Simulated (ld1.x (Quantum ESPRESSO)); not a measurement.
## Cs (Z = 55) TM: all-electron and pseudo phase curves

Cs (Z = 55), norm-conserving Troullier–Martins (Kleinman–Bylander form), made with ld1.x (Quantum ESPRESSO) 7.5 (PBEsol, fully relativistic). Core [Kr] 4d10, reference 5s2 5p6 5d0 6s1 6p0. Waves: 5s (bound): rc 1.65 bohr; 5p (bound): rc 2.40 bohr; 5d (bound, empty): rc 4.20 bohr. Local part: all-electron potential smoothed inside 2.55 bohr (lloc = -1). Core correction: none.

Open shells are filled in proportion to 2j + 1 (rel_dist='average').

Occupied shells without a wave of their own: 6s. They enter only through the test configuration that unscreens the potential.

The phase is arctan(r·u′/u) with u = r·R(r), unwrapped; energies in Ry, scanned from -4 to 5 Ry. A pole is an energy at which the radial function vanishes at the test radius. The pseudo phase is shifted by a multiple of π to meet the all-electron one at the reference energy, and phase errors are pseudo minus all-electron; the curves can meet again beyond the range given. Levels narrower than the energy grid can be missing from the lists of poles. n/a: not evaluated, since a narrow level or a reset projector energy made the automatic matching unsafe.

| channel | radius (bohr) | reference energy (Ry) | poles, all-electron | poles, pseudo | unbroken range about the reference energy with phases within 0.05 rad | phase error 1 Ry above the reference energy (rad) |
| --- | --- | --- | --- | --- | --- | --- |
| s | 4.53 | -1.97 | 0.71, 3.84 | 0.74, 4.07 | n/a | n/a |
| p1/2 | 4.53 | -1.08 | -1.05, 1.22, 4.48 | -1.05, 1.23, 4.46 | below 2.5 | +0.002 |
| p3/2 | 4.53 | -0.96 | -0.93, 1.33, 4.64 | -0.93, 1.32, 4.48 | below 2.5 | -0.001 |
| d3/2 | 4.53 | -0.03 | 0.30, 2.44 | 0.30, 2.48 | below 1.1 | +0.016 |
| d5/2 | 4.53 | -0.03 | 0.31, 2.47 | 0.31, 2.49 | below 1.2 | +0.010 |

Phases in the s channel:

| E (Ry) | all-electron | pseudo |
| --- | --- | --- |
| -4.00 | 1.455 | 1.455 |
| -3.52 | 1.447 | 1.447 |
| -3.04 | 1.436 | 1.436 |
| -2.56 | 1.421 | 1.421 |
| -2.08 | 1.389 | 1.389 |
| -1.60 | -1.761 | -1.761 |
| -1.12 | -1.815 | -1.815 |
| -0.64 | -1.945 | -1.943 |
| -0.16 | -2.868 | -2.822 |
| 0.32 | -4.536 | -4.521 |
| 0.80 | -4.738 | -4.728 |
| 1.28 | -4.859 | -4.840 |
| 1.76 | -5.112 | -5.034 |
| 2.24 | -7.077 | -6.543 |
| 2.72 | -7.670 | -7.612 |
| 3.20 | -7.783 | -7.758 |
| 3.68 | -7.839 | -7.820 |
| 4.16 | -7.881 | -7.861 |
| 4.64 | -7.926 | -7.898 |

Cost: the calculation behind this needed 3.9 s of wall time on one thread (processor not recorded).
